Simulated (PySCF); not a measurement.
# Dipole moment and polarisability of `CSCO[SiH2]O[SiH3]`

C₂H₁₀O₂SSi₂.
SMILES with atom numbers: `[CH3:1][S:2][CH2:3][O:4][SiH2:5][O:6][SiH3:7]` (hydrogens: H8, H9, H10 on C1; H11, H12 on C3; H13, H14 on Si5; H15, H16, H17 on Si7)

Structure used (GFN2-xTB), in Å, numbered top down from 1:
```
atom  x, y, z in Å
C1    -2.8860    0.6245   -0.5086
S2    -2.5243   -1.1443   -0.3239
C3    -1.3094   -1.0288    1.0262
O4    -0.1596   -0.3736    0.6740
Si5    0.7644   -0.6482   -0.6377
O6     2.0183    0.3317   -0.4210
Si7    3.3662    0.9206    0.2570
H8    -3.4303    0.9746    0.3643
H9    -1.9488    1.1612   -0.6236
H10   -3.4947    0.7349   -1.3992
H11   -1.7796   -0.4941    1.8566
H12   -1.1128   -2.0665    1.3143
H13    0.1353   -0.1786   -1.8650
H14    1.1969   -2.0413   -0.6752
H15    3.3773    2.3276   -0.1345
H16    4.4734    0.1612   -0.3222
H17    3.3067    0.7511    1.7077
```

Level: CAM-B3LYP/def2-SVPD (PySCF), static field, nuclei fixed, core orbitals frozen in the response. The polarisability tensor in these axes (au):

```
x   116.12   2.20   3.19
y     2.20  96.58  -2.11
z     3.19  -2.11  91.21
```

Q: What are the eigenvalues, a third of the trace, and Δα (Δα² = ½Σ(αi − αj)² over the three pairs)?

A: Principal values 89.94, 97.25 and 116.70 au; mean 101.30 au = 15.01 Å³ = 16.70 × 10⁻⁴⁰ C²·m²/J; Δα = 23.96 au (24 % of the mean).

Q: What is the dipole moment, and where does it point?

A: (-0.21, 0.51, 0.65) D, 0.85 D in size, pointing from the negative to the positive side. Measured along this direction, the outermost atoms are H14 at the negative end and H8 at the positive end.

Q: What would n − 1 = 2πNα be for an ideal gas of these molecules at 400 K and 1 atm, electronic part alone?

A: N = p/kT = 1.8347 × 10¹⁹ cm⁻³, so n − 1 = 2π × N × 15.01 × 10⁻²⁴ cm³ = 1731 × 10⁻⁶ at long wavelengths, for an ideal gas.

Q: What depolarisation ratio follows for Rayleigh scattering of linearly polarised light, taking the static tensor?

A: ρ = 3Δα²/(45ᾱ² + 4Δα²) = 1721.8/(461787 + 2295.7) = 0.00371.

Q: How large is μ²/3kT at 500 K beside α?

A: In Gaussian units μ²/3kT = 3.52 Å³ against 15.01 Å³, a ratio of 0.23; the Debye molar polarisation (4π/3)N_A(α + μ²/3kT) is 46.8 cm³/mol, leaving out the vibrational part.

Isolated species at its GFN2-xTB geometry (one conformer only).

The run behind these numbers computed excited states as well. Hardware: one thread of an Intel Xeon at 2.50 GHz, no GPU, shared host. Cost: 2.9 min of wall time (grids of density and orbitals included), 1.2 GiB resident at most.
